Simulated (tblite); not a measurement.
Computed values, GFN2-xTB/tblite, gas phase, harmonic and unscaled. Errors from tens to a few hundred cm⁻¹ against measured bands are possible. One conformer each. Open shells enter through the occupations alone, without spin polarisation, and single modes of such species can be off by tens of per cent. Thermal functions are those of the rigid rotor and harmonic oscillator, without mixing of conformers.

Question: Order these by their heat capacity Cp at 200 K, highest first (cal/(mol K)).
A. `[H]/[C]=C\C=C=S` [radical]
B. `O=[S@]1C=C[C]2CC1C2` [radical]
C. `C=C[C]=C=S` [radical]
D. `CC[C@H]1CCCC12CCCC2`
E. `C/C=C/[P@@](C)(=O)C(F)(F)F`

Answer: E (35.5), D (31.5), B (20.4), A (17.1), C (16.6).

```
                    SMILES  atoms  mass (u)  symmetry number  modes under 300 cm⁻¹  ZPE (kcal/mol)  S translation (cal/(mol K))  S rotation  S vibration  S spin     S    Cp
C/C=C/[P@@](C)(=O)C(F)(F)F     18    172.03                1                    11            77.6                         39.4        29.1         27.5     0.0  96.0  35.5
       CC[C@H]1CCCC12CCCC2     31    152.16                1                     8           180.4                         39.0        29.0         21.9     0.0  89.9  31.5
       O=[S@]1C=C[C]2CC1C2     15    127.02                1                     2            70.4                         38.5        26.7          7.6     1.4  74.2  20.4
           [H]/[C]=C\C=C=S      8     83.00                1                     2            30.2                         37.2        24.5          7.4     1.4  70.5  17.1
                C=C[C]=C=S      8     83.00                1                     3            31.6                         37.2        24.5          6.7     1.4  69.8  16.6
```

Entropies and Cp are for 200 K and 1 bar.

Timing: 5 timed runs behind this (GFN2-xTB harmonic vibrations; inputs of 8 to 31 atoms) took 0.1 to 1.3 s of wall time each (median 0.39 s), on 1 to 2 threads of various Arm Neoverse and Intel Xeon processors. The hosts were shared with other jobs, which can slow a run.
